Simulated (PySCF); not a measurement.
# Cu(NH3)(SeMe): computed shieldings and shifts

Cu(NH3)(SeMe), CH6CuNSe, point group C1.

Geometry:
| atom | x (Å) | y (Å) | z (Å) |
| --- | --- | --- | --- |
| Cu1 | 0.318 | -0.815 | 0.362 |
| N2 | 0.356 | -0.893 | 2.330 |
| H3 | -0.575 | -0.809 | 2.740 |
| H4 | 0.927 | -0.150 | 2.738 |
| H5 | 0.745 | -1.776 | 2.663 |
| Se6 | 0.289 | -0.794 | -1.884 |
| C7 | -0.387 | 1.029 | -2.177 |
| H8 | -1.394 | 1.158 | -1.757 |
| H9 | -0.440 | 1.191 | -3.263 |
| H10 | 0.286 | 1.783 | -1.747 |

GIAO calculations in PySCF 2.14.0 with density-fitted response routines on the PBE0-D3(BJ)/def2-SVP structure: isolated species, non-relativistic, equivalent atoms averaged; basis pcSseg-1 (pcSseg-2 on Cu).

**Question.** Give the isotropic shieldings (ppm) with B3LYP, PBE, PBE0.

**Answer.** 
```csv
atoms,environment,B3LYP,PBE,PBE0
Se6,"selenium bonded to C, Cu",2058,2014,2153
Cu1,"Cu bonded to N, Se",1020,867,1082
N2,"nitrogen bonded to Cu, 3 H",253.7,251.2,258.6
C7,"carbon bonded to Se, 3 H",174.4,174.9,180.5
H3/H4/H5,hydrogen on a nitrogen bonded to Cu,29.78,29.55,29.68
H8/H9/H10,hydrogen on a carbon bonded to Se,29.85,29.62,29.76
HOMO–LUMO gap (eV),–,3.72,2.38,4.30
```

**Question.** And the chemical shifts, against references computed in the same way?

**Answer.** 
```
    atoms  nucleus, reference  B3LYP   PBE  PBE0
      Se6         ⁷⁷Se, Me2Se   -378  -344  -384
       N2            ¹⁵N, NH3    9.9  13.8   7.1
       C7            ¹³C, TMS    4.8   5.1   3.9
 H3/H4/H5             ¹H, TMS   1.61  1.64  1.59
H8/H9/H10             ¹H, TMS   1.54  1.58  1.51
```

**Question.** Which part of the shielding of Se6 depends on the functional?

**Answer.** Diamagnetic: B3LYP 2998, PBE 2997, PBE0 2998 ppm; paramagnetic: B3LYP -940, PBE -984, PBE0 -845 ppm. The diamagnetic part, set mainly by inner electrons, hardly moves; the paramagnetic part goes with low-lying magnetically allowed excitations and carries the spread.

**Question.** What couplings does PBE/pcJ-1 (pcSseg-1 on Cu, pcSseg-1 on Se) (spin–dipole term only in couplings to heteroatoms) give?

**Answer.** ¹J(C7,H8) = 132.7, ¹J(N2,H3) = -62.6, ²J(H3,H4) = -9.8, ²J(H8,H9) = -9.7 Hz (averaged over equivalent pairs; isotopes ¹³C, ¹H, ¹⁵N).

Relativistic effects, spin–orbit coupling among them, are left out; they matter for Se and for the light atoms bonded to it. Experimental scales use liquid or dissolved standards, which lie at an offset from isolated NH3 (liquid NH3: subtract about 20 ppm).

Cost: 4 timed runs behind this (inputs of 10 atoms) took 51 to 89 s of wall time each, on one thread of Intel Xeon at 2.5 GHz. Among them: B3LYP/pcSseg-1 Cu:pcSseg-2 NMR shielding, 51 s; PBE/pcSseg-1 Cu:pcSseg-2 NMR shielding, 86 s; PBE0/pcSseg-1 Cu:pcSseg-2 NMR shielding, 89 s. This isn't a like-for-like benchmark. The hosts were shared with other jobs.
